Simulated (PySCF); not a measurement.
(1Z)-1-fluoro-2-methylbuta-1,3-diene (C₅H₇F), SMILES C=C/C(=C\F)C.

Geometry optimised at B3LYP-D3(BJ)/def2-SVP. Other conformers were not sampled.

Two levels are set side by side: PBE/def2-TZVP (PySCF) and M06-2X/def2-TZVP (PySCF). Same geometry, gas phase. Differences are taken from unrounded values.

```tsv
quantity	M06-2X	PBE	PBE minus M06-2X
orbital gap (eV)	7.76	3.81	-3.95
highest occupied level (eV)	-7.76	-5.57	2.19
lowest empty level (eV)	0.00	-1.76	-1.76
dipole moment (D)	1.55	1.35	-0.20
mean polarisability (bohr³)	63.9	66.6	2.6
```

PBE's occupied levels lie high since its potential decays too fast outside the molecule; exact exchange lowers them and widens the gap. PBE's more diffuse valence density responds more strongly to a field. Differences between two approximate levels are no errors against the true value.

Rough cost on one machine, each run with all the roots and properties that it gave: M06-2X against PBE about 3 times.
